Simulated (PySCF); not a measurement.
The aim was a calculation of H$_{6}$Al$_{2}$, singlet, at a GFN2-xTB geometry (such geometries of metal compounds can be far from the true shape) with MP2/3-21G in PySCF.

Here is a job for PySCF.
```python
from pyscf import gto, scf, mp

mol = gto.Mole()
mol.atom = '''
    Al    1.29340803    0.00694438    0.06286615
    Al   -1.29170476   -0.00745144   -0.09136742
    H     0.02796464    1.16227899   -0.57720055
    H     1.13410454    0.03414778    1.60881325
    H     2.68228510    0.00053968   -0.63718582
    H     0.03849372   -1.18206371   -0.53486313
    H    -1.31765234    0.02049459    1.46253600
    H    -2.58733821   -0.02880547   -0.95158324
'''
mol.basis = '3-21g'
mol.verbose = 4
mol.charge = 1
mol.build()

mf = scf.RHF(mol)
mf.kernel()

pt = mp.MP2(mf)
pt.kernel()
print('E(MP2) = %.10f' % pt.e_tot)
```

Output, abridged:

```
Traceback (most recent call last):
  File "input.py", line 17, in <module>
  File "site-packages/pyscf/gto/mole.py", line 2604, in build
  File "site-packages/pyscf/gto/mole.py", line 2392, in nelec
RuntimeError: Electron number 31 and spin 0 are not consistent
Note mol.spin = 2S = Nalpha - Nbeta, not 2S+1
```

Problem. Find the mistake and give the fix.

Solution. The charge was typed as 1. The program stops before any SCF cycle: `RuntimeError: Electron number 31 and spin 0 are not consistent`. Mend: charge=0.
```diff
 mol.basis = '3-21g'
-mol.charge = 1
 mol.build()
```
The mended run converges to -484.68333 Eh.
